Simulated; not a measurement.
Rf38+, 66 electrons, occupied as [Xe] 4f10 6s2 (not the ground configuration). Calculated with a radial shooting solver on a logarithmic mesh with Libxc functionals: Dirac Kohn-Sham, BLYP, spin-unpolarised, spherical densities, finite nucleus; open shells are shared between the two j in proportion to 2j + 1; Fermi nuclear charge, rms radius 5.95 fm (estimated from 0.836 A^(1/3) + 0.57 fm).

Normalised radial functions P(r) = r R(r) (large component), r in bohr:

```
   r/bohr * 6s1/2 (the largest magnitude, 1.46, reaches the edge; | marks zero)
0.0007237                             |  *
0.0008291                             |  *
0.0009499                             |  *
  0.00108                             |  *
 0.001237                             |   *
 0.001417                             |   *
 0.001624                             |   *
  0.00186                             |   *
 0.002131                             |   *
 0.002442                             |    *
 0.002797                             |    *
 0.003205                             |    *
 0.003672                             |    *
 0.004173                             |    *
 0.004781                             |    *
 0.005477                             |    *
 0.006275                             |   *
  0.00719                             |   *
 0.008237                             |  *
 0.009437                             | *
  0.01081                             |*
  0.01239                             *
  0.01419                           * |
  0.01626                          *  |
  0.01848                         *   |
  0.02117                       *     |
  0.02426                      *      |
  0.02779                      *      |
  0.03184                      *      |
  0.03648                       *     |
  0.04179                         *   |
  0.04788                           * |
  0.05485                             | *
  0.06284                             |    *
  0.07142                             |       *
  0.08183                             |         *
  0.09375                             |         *
   0.1074                             |      *
   0.1231                             |  *
    0.141                          *  |
   0.1615                    *        |
   0.1851                *            |
    0.212                *            |
   0.2429                     *       |
   0.2783                             *
   0.3163                             |        *
   0.3624                             |               *
   0.4151                             |                 *
   0.4756                             |           *
   0.5449                             |*
   0.6243                *            |
   0.7153      *                      |
   0.8195  *                          |
   0.9388     *                       |
    1.076            *                |
    1.222                   *         |
    1.401                        *    |
    1.605                           * |
    1.838                             *
    2.106                             *
    2.413                             *
```

6s1/2: eigenvalue -1008.0 eV, 5 radial nodes at r = 0.0121, 0.0513, 0.132, 0.279, 0.548 bohr, <r> = 0.793 bohr, 90 % of the charge inside 1.09 bohr.

The run behind this took 0.11 s of wall time on one thread (processor not recorded).
